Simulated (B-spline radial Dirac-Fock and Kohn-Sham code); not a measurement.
**Magnetic form factor of the 6d shell of Am**

System: neutral americium, [Rn] 5f7 6d2 (an excited configuration).

Method: relativistic Hartree-Fock (Dirac-Fock) wave functions, averaged over the configuration. Computed with a radial finite-basis atomic code. ⟨j_K⟩ is the integral of the 6d radial density with the spherical Bessel function j_K(4πsr), s = sin θ/λ.

```
s (Å⁻¹)     ⟨j0⟩     ⟨j2⟩     ⟨j4⟩
      0   1.0000   0.0000   0.0000
   0.05   0.6615   0.1196   0.0107
    0.1   0.2422   0.1942   0.0589
   0.15   0.0563   0.1587   0.0885
    0.2  -0.0049   0.1053   0.0886
   0.25  -0.0182   0.0626   0.0759
    0.3  -0.0146   0.0332   0.0603
   0.35  -0.0070   0.0147   0.0453
    0.4   0.0000   0.0041   0.0323
   0.45   0.0046  -0.0010   0.0218
    0.5   0.0070  -0.0027   0.0138
    0.6   0.0068  -0.0012   0.0039
    0.7   0.0039   0.0015  -0.0001
    0.8   0.0012   0.0033  -0.0007
    0.9  -0.0004   0.0036   0.0000
      1  -0.0009   0.0031   0.0010
    1.1  -0.0007   0.0021   0.0018
    1.2  -0.0002   0.0012   0.0021
    1.4   0.0008   0.0000   0.0019
    1.6   0.0011  -0.0003   0.0011
```

Radial moments of the shell: ⟨r²⟩ = 24.10, ⟨r⁴⟩ = 1309, ⟨r⁶⟩ = 128400 in powers of bohr.
